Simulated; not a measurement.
Values are calculated unless marked as measured or tabulated.
All-electron atom: Am39+ in [Kr] 4d10 4f10 (the NIST ground configuration). Level of theory: non-relativistic Kohn-Sham, TPSS, spin-polarised, spherical densities, point nucleus; open shells are filled with parallel spins first (spin-orbit coupling, left out, can overturn this in heavy ions); meta-GGA in the generalised Kohn-Sham scheme; relativity is left out, which matters for an element this heavy (a radial shooting solver on a logarithmic mesh with Libxc functionals).

Normalised radial functions P(r) = r R(r), r in bohr:

| r | 4p down | 4d down |
|---|---|---|
| 0.001572 | 0.0105 | 0.0001 |
| 0.002254 | 0.0209 | 0.0003 |
| 0.00323 | 0.0410 | 0.0009 |
| 0.00463 | 0.0788 | 0.0025 |
| 0.00669 | 0.1488 | 0.0072 |
| 0.009589 | 0.2650 | 0.0194 |
| 0.01374 | 0.4416 | 0.0501 |
| 0.0197 | 0.6647 | 0.1226 |
| 0.02846 | 0.8503 | 0.2817 |
| 0.0408 | 0.7842 | 0.5653 |
| 0.05848 | 0.2336 | 0.9540 |
| 0.08382 | -0.7160 | 1.2225 |
| 0.1211 | -1.2344 | 0.8753 |
| 0.1736 | -0.2748 | -0.3502 |
| 0.2488 | 1.4994 | -1.7063 |
| 0.3566 | 1.9856 | -1.8809 |
| 0.5152 | 0.9487 | -0.9185 |
| 0.7385 | 0.1655 | -0.1829 |
| 1.059 | 0.0076 | -0.0106 |

4p down: eigenvalue -2368.3 eV, 2 radial nodes at r = 0.0644, 0.184 bohr, <r> = 0.337 bohr, 90 % of the charge inside 0.481 bohr. 4d down: eigenvalue -2117.7 eV, 1 radial node at r = 0.159 bohr, <r> = 0.328 bohr, 90 % of the charge inside 0.479 bohr.

The calculation behind this took 0.17 s on one thread (processor not recorded).
